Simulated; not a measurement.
Starting geometry of a relaxation: SiCl(OH)3, start shape: square planar, trans Cl/O, O/O.

```xyz
8

Si     0.2234     0.0000     0.1099
Cl     2.3033     0.0000     0.1099
O      0.2234     1.7284     0.1099
H      0.2234     2.1384    -0.7692
O     -1.5051     0.0000     0.1099
H     -1.9150     0.0000    -0.7692
O      0.2234    -1.7284     0.1099
H      0.2234    -2.1384     0.9890
```
Charge 0, spin multiplicity 1.

The numbers are results of PBE0/def2-TZVP, restricted, not measurements.

After 20 energy evaluations the energy has fallen by 381.1 kJ/mol and the intended bonds are there, in a shape that is tetrahedral. The end point (C3): minimum.

Final geometry:
```xyz
8

Si     0.0204    -0.0045    -0.0200
Cl     1.4767    -0.3262    -1.4409
O      0.3897     1.3185     0.8388
H      0.5502     2.1355     0.3646
O     -1.4089     0.2064    -0.7527
H     -1.7100    -0.4704    -1.3606
O     -0.0607    -1.2864     0.9672
H      0.7429    -1.5728     1.4037
```

Bonds are judged by distance (1.2 times the sum of covalent radii, 1.32 for bridging hydrogen, 1.5 where pieces are held stiffly; atoms across a flat four-ring of two O, N, S or halogen bridges, and doubly bridged s-block atoms, are not joined).
